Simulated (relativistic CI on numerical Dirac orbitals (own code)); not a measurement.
**Level scheme of Rg⁹⁹⁺**

These numbers are calculated, not measured: Dirac-Coulomb-Breit CI, KLI orbitals optimised for each configuration, a model potential for QED, unscaled Slater integrals (own radial code, finite nucleus).

CI space (outside the closed core [Ne]): 3s2, 3s 3p, 3p2, 3s 3d, 3d2, 3p 3d, 3p 4s, 3s 4s, 3d 4s, 3s 4p, 3s 4d, 3s 4f, 3s 5s, 3s 5p, 4s2, 3s 5d. Levels of other configurations are missing.

| No. | Configuration | Term | J | E (Ry) | % | Landé g | Lifetime (s) |
| --- | --- | --- | --- | --- | --- | --- | --- |
| 1 | 3s2 | 1S | 0 | 0.000 | 99 |  |  |
| 2 | 3s 3p | 3P° | 0 | 19.697 | 100 |  |  |
| 3 | 3s 3p | 3P° | 1 | 21.823 | 68 | 1.288 | 2.17e-11 |
| 4 | 3p2 | 3P | 0 | 46.739 | 67 |  | 3.54e-12 |
| 5 | 3s 3p | 3P° | 2 | 233.093 | 100 | 1.461 | 8.51e-12 |
| 6 | 3s 3p | 1P° | 1 | 237.665 | 68 | 1.129 | 5.64e-15 |
| 7 | 3p2 | 1D | 2 | 256.806 | 42 | 1.099 | 1.12e-13 |
| 8 | 3p2 | 3P | 1 | 257.982 | 98 | 1.449 | 8.26e-15 |
| 9 | 3s 3d | 3D | 1 | 259.263 | 98 | 0.490 | 8.85e-15 |
| 10 | 3s 3d | 3D | 2 | 262.181 | 44 | 1.097 | 4.48e-15 |
| 11 | 3p 3d | 3F° | 2 | 280.072 | 75 | 0.726 | 6.55e-12 |
| 12 | 3p 3d | 3D° | 1 | 285.114 | 50 | 0.801 | 7.47e-15 |
| 13 | 3s 3d | 3D | 3 | 298.263 | 100 | 1.298 | 3.71e-13 |
| 14 | 3s 3d | 1D | 2 | 300.389 | 64 | 1.032 | 2.21e-13 |
| 15 | 3p 3d | 3P° | 2 | 321.932 | 48 | 1.260 | 3.47e-13 |
| 16 | 3p 3d | 3F° | 3 | 322.428 | 46 | 1.077 | 3.99e-13 |
| 17 | 3p2 | 3P | 2 | 472.192 | 66 | 1.297 | 3.81e-15 |
| 18 | 3p2 | 1S | 0 | 474.709 | 67 |  | 3.84e-15 |
| 19 | 3p 3d | 3D° | 2 | 495.587 | 53 | 1.026 | 4.33e-15 |
| 20 | 3p 3d | 3F° | 3 | 496.688 | 52 | 1.038 | 4.50e-15 |
| 21 | 3p 3d | 3P° | 1 | 496.837 | 55 | 1.044 | 4.30e-15 |
| 22 | 3p 3d | 3P° | 0 | 496.898 | 100 |  | 4.28e-15 |
| 23 | 3d2 | 3F | 2 | 520.384 | 69 | 0.757 | 5.03e-15 |
| 24 | 3d2 | 3P | 0 | 523.904 | 63 |  | 4.84e-15 |
| 25 | 3p 3d | 3F° | 4 | 533.274 | 100 | 1.217 | 7.89e-15 |
| 26 | 3p 3d | 1D° | 2 | 534.677 | 45 | 1.187 | 7.45e-15 |
| 27 | 3p 3d | 3D° | 3 | 536.741 | 69 | 1.198 | 7.53e-15 |
| 28 | 3p 3d | 1P° | 1 | 538.380 | 61 | 1.060 | 7.20e-15 |
| 29 | 3d2 | 3F | 3 | 558.956 | 100 | 1.051 | 9.87e-15 |
| 30 | 3d2 | 3P | 2 | 560.359 | 50 | 1.138 | 9.57e-15 |

Energies count from the lowest computed level; ° marks odd parity; lifetimes are radiative, by E1, M1, E2, M2 decay to levels of this space only; some are left blank where a channel outside the calculation adds to the decay or the decay crosses a small, uncertain gap.

The mean weight of the leading LS term, summed over parents, in these 30 levels is 71 %, and that of the leading jj configuration (from the same eigenvectors) 97 %, so jj coupling describes them better and the LS labels are nominal.

At this charge energies of transitions that change n are usually good to better than 1 %, and those within a shell (Δn = 0) to a few per cent.

LS names give the leading component of a level, which can be under half, so a name can repeat, a term be missing and a line seem to break the LS rules.

The run behind this took 0.89 s of wall time on one thread (processor not recorded).
